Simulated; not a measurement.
Program: an electronic-structure code. Geometries: PBE0-D4/def2-TZVP. ΔE: electronic, gas phase. CCSD(T)/CBS adds triple-zeta CCSD(T) − MP2 to the extrapolated MP2 energy (def2 sets, frozen cores). This one scheme is used for every species. For Ge outer-core shells are correlated without core-valence functions, which leaves a few kJ/mol of doubt a bond. Scalar relativity is left out up to krypton. One conformer a species, not always the lowest.

`[OH][GeH]([Cl])[CH2]Cl` → `CCl` + `[OH][Ge][Cl]`  (germylene formation by 1,1-elimination)

```json
{"species": "`[OH][GeH]([Cl])[CH2]Cl`", "CCSD/CBS(def2) energy (Eh)": "-3111.32976"}
{"species": "`CCl`", "CCSD/CBS(def2) energy (Eh)": "-499.61680"}
{"species": "`[OH][Ge][Cl]`", "CCSD/CBS(def2) energy (Eh)": "-2611.70628"}
```

Q: Work out ΔE.

A: ΔE = (-499.61680) + (-2611.70628) − (-3111.32976) = 0.00668 Eh = +4.2 kcal/mol. CCSD(T)/CBS gives +4.6 kcal/mol.

Largest T1 diagnostic among the species: 0.014.

From PBE to PBE0 (25 % exact exchange), in def2-TZVPP and without D4, ΔE moves by +4.8 kcal/mol. In def2-TZVPP, CCSD(T) changes the Hartree–Fock value by +5.8 kcal/mol (the triples alone add +0.4 kcal/mol) and MP2 changes it by +8.1 kcal/mol. The D4 term adds +3.8 kcal/mol with B3LYP and +2.1 kcal/mol with PBE0; it sums over pairs of atoms, weighted by their polarisabilities, and B3LYP, whose exchange is more repulsive, gets the larger term.

B3LYP here is the variant with VWN-RPA as its local correlation; programs differ in this.

Wall-clock times of runs on species here (4 to 9 atoms): PBE0-D4/def2-TZVPP single point (3 runs), 1.3 to 5 s each on 2 to 4 threads; CCSD(T)/def2-TZVPP single point (3 runs), 3 s to 5.1 min each on 2 to 4 threads; PBE0-D4/def2-TZVP relaxation (3 runs), 6.5 to 50 s each on 2 to 4 threads; PBE0-D4/def2-TZVP vibrational analysis (2 runs), 16 to 82 s each on 2 threads. The processor was Arm Neoverse V1 (where recorded). Some hosts were shared with other jobs. The program was a development build.
